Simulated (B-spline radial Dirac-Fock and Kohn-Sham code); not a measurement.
Calculated with a radial finite-basis atomic code, using relativistic Hartree-Fock (Dirac-Fock) wave functions, averaged over the configuration.

Question: This computed X-ray form factor belongs to an atom or ion in its tabulated ground configuration. Which?

| sin θ/λ (Å⁻¹) | f₀ |
| --- | --- |
| 0.1 | 50.808 |
| 0.15 | 50.569 |
| 0.2 | 50.238 |
| 0.3 | 49.309 |
| 0.45 | 47.312 |
| 0.7 | 42.744 |
| 2 | 19.426 |
| 2.5 | 15.740 |
| 3.5 | 11.679 |

Answer: Cf⁴⁷⁺, with 51 electrons in [Kr] 4d10 4f5. f₀ tends to the number of electrons as s goes to zero, which the first rows give only roughly, and the rate of fall reflects the nuclear charge, 98.

Question: This computed X-ray form factor belongs to an atom or ion in its tabulated ground configuration. Which?

```tsv
sin θ/λ (Å⁻¹)	f₀
0.08	33.786
0.18	32.944
0.22	32.447
0.34	30.528
0.51	27.156
1.18	15.926
2.2	7.595
2.71	5.898
3.33	4.889
```

Answer: Cs²¹⁺, with 34 electrons in [Ar] 3d10 4s2 4p4. f₀ tends to the number of electrons as s goes to zero, which the first rows give only roughly, and the rate of fall reflects the nuclear charge, 55.

Question: This computed X-ray form factor belongs to an atom or ion in its tabulated ground configuration. Which?

| sin θ/λ (Å⁻¹) | f₀ |
| --- | --- |
| 0.15 | 6.854 |
| 0.2 | 6.743 |
| 0.25 | 6.605 |
| 0.9 | 3.720 |
| 1 | 3.321 |
| 1.1 | 2.969 |
| 2 | 1.497 |
| 2.5 | 1.264 |
| 5 | 0.546 |

Answer: Cl¹⁰⁺, with 7 electrons in [He] 2s2 2p3. f₀ tends to the number of electrons as s goes to zero, which the first rows give only roughly, and the rate of fall reflects the nuclear charge, 17.

Question: This computed X-ray form factor belongs to an atom or ion in its tabulated ground configuration. Which?

```
sin θ/λ (Å⁻¹)      f₀
         0.05  30.957
          0.4  28.460
         0.45  27.857
          0.6  25.842
          0.8  22.943
          0.9  21.505
          1.2  17.527
            2  10.011
            6   2.670
```

Answer: Nd²⁹⁺, with 31 electrons in [Ar] 3d10 4s2 4p1. f₀ tends to the number of electrons as s goes to zero, which the first rows give only roughly, and the rate of fall reflects the nuclear charge, 60.

Question: This computed X-ray form factor belongs to an atom or ion in its tabulated ground configuration. Which?

```
sin θ/λ (Å⁻¹)      f₀
          0.2  43.441
         0.35  42.324
          0.4  41.832
         0.45  41.285
          0.5  40.688
          0.7  37.881
          1.2  29.559
            2  19.245
            6   5.571
```

Answer: Bk⁵³⁺, with 44 electrons in [Kr] 4d8. f₀ tends to the number of electrons as s goes to zero, which the first rows give only roughly, and the rate of fall reflects the nuclear charge, 97.
